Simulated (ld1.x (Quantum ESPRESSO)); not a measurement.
Values are calculated unless marked as measured or tabulated.
## Hardness and transferability of assorted potentials

Generated with ld1.x 7.5 (TM, RRKJ, ultrasoft, PAW), atompaw 4.2 or ONCVPSP 4.0.1. The cutoff is in Ry: for ld1.x and atompaw files where the sum of valence levels is converged to 10 mRy in a Bessel basis, for ONCV files where the hardest occupied wave has 1 mHa per electron of residual kinetic energy. The error is the largest all-electron minus pseudo excitation energy over each file’s own four to seven test configurations (ionisations up to +4, promotions, holes and added fractions of an electron), all of which were solved. The labels leave out finer settings (local radius, basis sizes, second energies), which also bear on the numbers. Spin-polarised tests are not counted. The rows are a selection from randomly drawn settings: files with unsolved tests, undetermined cutoffs or missed reference levels are left out.

A true bound ghost makes a file unfit for plane-wave use even where its test errors are small: the radial tests pick states by their node count and pass the ghost by.

```tsv
element	potential	cutoff (Ry)	largest error (meV)	bound ghosts
Cl	PAW, BP86, scalar-relativistic, rc 1.25/1.15/1.20 (spd), local smoothed, core correction yes, reference 3s2 3p5	30	-85	none
Fe	RRKJ, PBE, scalar-relativistic, rc 2.05/3.00/1.30/2.35 (spdf), local s, core correction yes, reference 3d6 4s2 4p0	100	-451	none
Se	PAW, PBEsol, scalar-relativistic, rc 1.30/1.80/0.90 (spd), local smoothed, core correction yes, reference 3d10 4s1.75 4p4.25	200	-28	s
Pd	RRKJ, PBE, scalar-relativistic, rc 1.50/1.70/2.10 (spd), local s, core correction no, reference 4s2 4p6 4d10 5s0 5p0	60	+1876	none
Ta	TM, LDA (PZ), scalar-relativistic, rc 2.00/3.05/2.35 (spd), local smoothed, core correction no, reference 5d3 6s2 6p0	30	+129	none
Pb	PAW, LDA (PZ), scalar-relativistic, rc 2.35/2.70/2.25 (spd), local smoothed, core correction yes, reference 5d10 6s2 6p1	21	+105	none
At	TM, PBE, scalar-relativistic, rc 1.50/1.70/1.05 (spd), local s, core correction yes, reference 5d10 6s2 6p5	110	-109	none
```

(1) Fill in the row for Pm: TM semilocal, PBE, scalar-relativistic, rc 3.95/3.15/2.15/1.70 (spdf), local s, core correction no, reference 4f5 5d0 6s1.5 6p0.

Answers

(1) cutoff 140 Ry, largest error -330 meV, bound ghosts: none.

Time and hardware: 8 timed runs behind this needed 1.4 to 3.2 s of wall time each (median 2.5 s), on one thread (processor not recorded).
